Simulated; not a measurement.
The gradient vanishes at this geometry of CH2OSi.

```xyz
5

C      0.1253     0.0983     0.2341
O     -1.0358     0.5325    -0.2796
Si     1.5265    -0.3071     1.0916
H     -1.6240    -0.2261    -0.4595
H      1.0079    -0.0977    -0.5866
```
Charge 0, spin multiplicity 1.

Is this stationary point a minimum or a saddle point for PBE-D3(BJ)/def2-TZVP, restricted? Give the evidence from the Hessian.

Minimum. Vibrational wavenumbers (cm⁻¹): 213, 352, 386, 670, 1154, 1187 (the lowest ones). The finite-difference Hessian keeps the D3 coordination weights fixed. Another start of this set ends 163.1 kJ/mol lower at this level (bonds 2 C–H, 1 C–O, 1 C–Si, 1 O–Si; Cs).
